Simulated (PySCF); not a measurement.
# Computed vibrations of [Pb(CN)2]2+

[Pb(CN)2]2+ (singlet). PySCF 2.14.0, RKS PBE0, Pb def2-SVP with ECP60, C def2-SVP, N def2-SVP; non-relativistic Hamiltonian with scalar-relativistic core potentials where named; density fitting; no spin-orbit coupling. Central differences of gradients.

```xyz
5

Pb    0.0000    0.0000    0.0000
C     2.0563    0.0000    0.0000
N     3.2254    0.0000    0.0000
C    -2.0563    0.0000    0.0000
N    -3.2254    0.0000    0.0000
```

Run from Python with OMP_NUM_THREADS=2. Where DIIS fails, smearing, a level shift and second-order steps follow.
It took 17 s on 2 threads of Arm Neoverse V2, with other jobs on the host.

Question: What are the harmonic wavenumbers and infrared intensities?

Answer: Modes are labelled in D∞h; negative numbers are unstable modes, those under 60 cm⁻¹ near the noise; a finer grid moves soft modes by up to 10 cm⁻¹.
```
cm⁻¹  km/mol  symmetry
  60     0.9        πu
  60     0.9        πu
 186     0.0        πg
 186     0.0        πg
 260     3.7        πu
 260     3.7        πu
 360     0.0       σg+
 483     2.1       σu+
2263     0.0       σg+
2268   574.0       σu+
```

Question: Is this a minimum?

Answer: Yes. Ideal gas at 298.15 K and 1 bar: S = 328.9 J/(mol K), Cp = 87.7 J/(mol K), H − H(0 K) = 20.0 kJ/mol (rigid rotor, harmonic modes, spin degeneracy alone).
